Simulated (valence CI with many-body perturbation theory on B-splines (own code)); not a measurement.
**Forbidden lines of Mc XIII**

Computed by relativistic CI+MBPT: three valence electrons over a frozen Dirac-Fock core [Rn] 5f14, a basis of 7 s, 7 p, 8 d, 6 f, 4 g, 1 h functions for each j, with the one-electron correlation potential Σ1, the two-electron term Σ2, the three-electron term Σ3, Breit, model QED; selected CI, second order for the rest, scaled by the run's own slope (own B-spline code, finite nucleus).

No measured spectrum was set against this ion. As an estimate, terms of the open shell hold to 2 to 4 % of their energy, and close levels can change places. Excitations out of the core, of the other parity, are not computed and may begin above about 45.4 eV (a cautious bound); beyond it only levels of the ground parity were kept, without lifetimes. The start configuration was taken from a lighter ion of the sequence.

Lines 51 to 100 of 119 in falling wavelength, among levels below 366150 cm⁻¹, chosen from the decays that carry over 1 % of a level's rate. Wavelengths and rates use the calculated energies, so an error of 2000 cm⁻¹ moves a line at 124.7 nm by 2.5 % and its rate by three times that or more. Electric multipoles are in the length gauge, E1 and E2 with the static RPA response of the core. Weak lines are less certain than strong ones. Lines between different terms over intervals too small for the method are left out, as are lines whose strength nearly cancels.

Levels are named by their leading jj configuration (3d3/2^4 stands for four electrons in 3d with j = 3/2), which in mixed levels can hold well under half, so a name can repeat and another be missing. Letters in brackets count levels of one name in rising energy.

| λ vac (nm) | Upper | Lower | Type | A (s⁻¹) | Branch % |
| --- | --- | --- | --- | --- | --- |
| 124.7 | (6d3/2 6d5/2^2) J=5/2 [b] | (6d3/2^2 6d5/2) J=5/2 [a] | M1 | 1.29e+02 | 6.4 |
| 122.2 | (6d3/2 6d5/2^2) J=7/2 [b] | (6d3/2^2 6d5/2) J=5/2 [a] | M1 | 1.25e+02 | 7.6 |
| 121.0 | (6d3/2^2 6d5/2) J=5/2 [b] | (6d3/2^3) J=3/2 | M1 | 2.81e+02 | 64.3 |
| 121.0 | (6d3/2^2 6d5/2) J=5/2 [b] | (6d3/2^3) J=3/2 | E2 | 2.44e+01 | 5.6 |
| 114.6 | (6d5/2^3) J=5/2 | (6d3/2 6d5/2^2) J=7/2 [a] | M1 | 1.32e+03 | 15.0 |
| 111.6 | (6d3/2 6d5/2^2) J=3/2 [b] | (6d3/2^2 6d5/2) J=1/2 | M1 | 5.99e+01 | 1.6 |
| 111.1 | (6d3/2 6d5/2^2) J=3/2 [b] | (6d3/2^2 6d5/2) J=7/2 | E2 | 1.24e+02 | 3.2 |
| 105.3 | (6d3/2 6d5/2^2) J=3/2 [b] | (6d3/2^2 6d5/2) J=3/2 | M1 | 4.72e+02 | 12.2 |
| 98.80 | (6d3/2 6d5/2^2) J=3/2 [b] | (6d3/2^2 6d5/2) J=5/2 [a] | M1 | 8.33e+02 | 21.6 |
| 91.60 | (6d5/2^3) J=5/2 | (6d3/2^2 6d5/2) J=5/2 [b] | M1 | 9.35e+01 | 1.1 |
| 78.57 | (6d3/2 6d5/2^2) J=5/2 [b] | (6d3/2^3) J=3/2 | E2 | 8.21e+01 | 4.1 |
| 66.77 | (6d3/2 6d5/2 7s) J=7/2 [a] | (6d3/2 6d5/2^2) J=11/2 | E2 | 1.23e+03 | 1.9 |
| 64.19 | (6d3/2 6d5/2 7s) J=5/2 [a] | (6d3/2 6d5/2^2) J=5/2 [a] | E2 | 2.40e+03 | 3.5 |
| 63.79 | (6d3/2^2 7s) J=3/2 | (6d3/2^2 6d5/2) J=1/2 | E2 | 2.87e+03 | 7.4 |
| 63.75 | (6d3/2 6d5/2 7s) J=5/2 [b] | (6d3/2 6d5/2^2) J=7/2 [b] | E2 | 2.16e+03 | 2.3 |
| 63.67 | (6d3/2 6d5/2 7s) J=9/2 | (6d3/2 6d5/2^2) J=7/2 [b] | E2 | 1.43e+03 | 1.9 |
| 63.62 | (6d3/2^2 7s) J=3/2 | (6d3/2^2 6d5/2) J=7/2 | E2 | 3.74e+03 | 9.6 |
| 63.09 | (6d3/2 6d5/2 7s) J=5/2 [b] | (6d3/2 6d5/2^2) J=5/2 [b] | E2 | 1.50e+03 | 1.6 |
| 62.67 | (6d3/2 6d5/2 7s) J=5/2 [a] | (6d3/2 6d5/2^2) J=1/2 | E2 | 1.27e+03 | 1.8 |
| 62.46 | (6d3/2^2 7s) J=1/2 | (6d3/2^2 6d5/2) J=5/2 [b] | E2 | 1.69e+04 | 22.8 |
| 62.29 | (6d3/2 6d5/2 7s) J=7/2 [a] | (6d3/2 6d5/2^2) J=9/2 | E2 | 5.76e+03 | 8.8 |
| 62.01 | (6d3/2 6d5/2 7s) J=5/2 [a] | (6d3/2 6d5/2^2) J=3/2 [a] | E2 | 3.33e+03 | 4.9 |
| 61.73 | (6d3/2 6d5/2 7s) J=3/2 [a] | (6d3/2 6d5/2^2) J=5/2 [a] | E2 | 9.24e+03 | 13.1 |
| 61.67 | (6d3/2^2 7s) J=3/2 | (6d3/2^2 6d5/2) J=3/2 | E2 | 6.36e+03 | 16.3 |
| 61.34 | (6d3/2^2 7s) J=5/2 | (6d3/2^2 6d5/2) J=9/2 | E2 | 1.21e+04 | 18.7 |
| 60.95 | (6d3/2^2 7s) J=5/2 | (6d3/2^2 6d5/2) J=7/2 | E2 | 6.94e+03 | 10.7 |
| 60.42 | (6d3/2 6d5/2 7s) J=9/2 | (6d3/2 6d5/2^2) J=11/2 | E2 | 1.01e+04 | 13.7 |
| 60.37 | (6d3/2 6d5/2 7s) J=7/2 [a] | (6d3/2 6d5/2^2) J=7/2 [a] | E2 | 4.76e+03 | 7.3 |
| 60.33 | (6d3/2 6d5/2 7s) J=3/2 [a] | (6d3/2 6d5/2^2) J=1/2 | E2 | 1.62e+03 | 2.3 |
| 59.71 | (6d3/2 6d5/2 7s) J=3/2 [a] | (6d3/2 6d5/2^2) J=3/2 [a] | E2 | 1.80e+03 | 2.6 |
| 59.39 | (6d3/2^2 7s) J=3/2 | (6d3/2^2 6d5/2) J=5/2 [a] | E2 | 9.33e+03 | 23.9 |
| 59.16 | (6d3/2^2 7s) J=5/2 | (6d3/2^2 6d5/2) J=3/2 | E2 | 1.32e+03 | 2.0 |
| 58.59 | (6d3/2 6d5/2 7s) J=5/2 [a] | (6d3/2 6d5/2^2) J=7/2 [a] | E2 | 1.22e+04 | 17.7 |
| 58.21 | (6d3/2 6d5/2 7s) J=5/2 [b] | (6d3/2 6d5/2^2) J=3/2 [a] | E2 | 4.15e+03 | 4.4 |
| 57.06 | (6d3/2^2 7s) J=5/2 | (6d3/2^2 6d5/2) J=5/2 [a] | E2 | 5.16e+03 | 8.0 |
| 56.79 | (6d3/2 6d5/2 7s) J=5/2 [b] | (6d3/2 6d5/2^2) J=9/2 | E2 | 1.94e+04 | 20.7 |
| 56.73 | (6d3/2 6d5/2 7s) J=9/2 | (6d3/2 6d5/2^2) J=9/2 | E2 | 5.04e+03 | 6.9 |
| 56.53 | (6d3/2 6d5/2 7s) J=3/2 [a] | (6d3/2 6d5/2^2) J=7/2 [a] | E2 | 1.37e+03 | 1.9 |
| 55.19 | (6d3/2 6d5/2 7s) J=5/2 [b] | (6d3/2 6d5/2^2) J=7/2 [a] | E2 | 2.00e+03 | 2.1 |
| 53.31 | (6d3/2 6d5/2 7s) J=7/2 [a] | (6d3/2^2 6d5/2) J=5/2 [b] | E2 | 1.30e+03 | 2.0 |
| 51.92 | (6d3/2 6d5/2 7s) J=5/2 [a] | (6d3/2^2 6d5/2) J=5/2 [b] | E2 | 9.01e+02 | 1.3 |
| 51.11 | (6d3/2^2 7s) J=1/2 | (6d3/2^2 6d5/2) J=5/2 [a] | E2 | 9.65e+03 | 13.1 |
| 50.30 | (6d3/2 6d5/2 7s) J=3/2 [a] | (6d3/2^2 6d5/2) J=5/2 [b] | E2 | 6.26e+03 | 8.9 |
| 49.23 | (6d3/2 6d5/2 7s) J=5/2 [b] | (6d3/2^2 6d5/2) J=5/2 [b] | E2 | 6.85e+03 | 7.3 |
| 49.18 | (6d3/2 6d5/2 7s) J=9/2 | (6d3/2^2 6d5/2) J=5/2 [b] | E2 | 1.05e+04 | 14.2 |
| 47.41 | (6d3/2 6d5/2 7s) J=7/2 [a] | (6d3/2^2 6d5/2) J=9/2 | E2 | 3.62e+03 | 5.5 |
| 47.18 | (6d3/2 6d5/2 7s) J=7/2 [a] | (6d3/2^2 6d5/2) J=7/2 | E2 | 9.62e+03 | 14.7 |
| 46.41 | (6d3/2^2 7s) J=3/2 | (6d3/2^3) J=3/2 | E2 | 1.64e+04 | 42.0 |
| 46.31 | (6d3/2 6d5/2 7s) J=5/2 [a] | (6d3/2^2 6d5/2) J=9/2 | E2 | 2.65e+04 | 38.6 |
| 46.18 | (6d3/2 6d5/2 7s) J=5/2 [a] | (6d3/2^2 6d5/2) J=1/2 | E2 | 5.01e+03 | 7.3 |

Run time: the run behind this took 1.8 min (wall time) on one thread of Intel Xeon at 2.3 GHz. The host was shared with other jobs.
